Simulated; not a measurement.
Fl0.75+, 113.25 electrons, occupied as [Rn] 5f14 6d10 7s1.25 7p2 (fractional occupations, a model configuration). Calculated with a radial shooting solver on a logarithmic mesh with Libxc functionals: Dirac Kohn-Sham, PBE, spin-unpolarised, spherical densities, point nucleus; open shells fill j = l - 1/2 first.

Radial electron density D(r) = 4 pi r^2 rho(r):

```
   r/bohr * D(r) (the largest magnitude, 235, reaches the edge; | marks zero)
 0.001892 |                                  *
  0.00222 |                                     *
 0.002626 |                                         *
 0.003081 |                                            *
 0.003616 |                                               *
 0.004243 |                                                *
  0.00502 |                                                 *
 0.005891 |                                                 *
 0.006913 |                                               *
 0.008112 |                                             *
 0.009596 |                                          *
  0.01126 |                                         *
  0.01322 |                                        *
  0.01551 |                                         *
   0.0182 |                                            *
  0.02153 |                                                *
  0.02526 |                                                    *
  0.02965 |                                                     *
  0.03479 |                                                    *
  0.04116 |                                                *
   0.0483 |                                             *
  0.05668 |                                             *
  0.06651 |                                                 *
  0.07868 |                                                      *
  0.09233 |                                                      *
   0.1084 |                                                 *
   0.1272 |                                         *
   0.1504 |                                      *
   0.1765 |                                        *
   0.2071 |                                           *
   0.2431 |                                      *
   0.2875 |                            *
   0.3374 |                    *
    0.396 |                 *
   0.4647 |                  *
   0.5453 |                *
   0.6451 |             *
    0.757 |         *
   0.8884 |       *
    1.042 |     *
    1.233 |   *
    1.447 |  *
    1.698 | *
    1.993 |*
    2.358 |*
    2.767 *
    3.247 *
     3.81 *
    4.507 *
    5.289 *
    6.207 *
    7.284 *
    8.616 *
```

D(r) has 5 maxima, at r = 0.00514, 0.0296, 0.0866, 0.204, 0.472 bohr, and minima at 0.0130, 0.0523, 0.149, 0.402 bohr, inside which lie 2.29, 10.50, 30.29, 63.82 electrons.

Cost: the run behind this needed 0.27 s on one thread (processor not recorded).
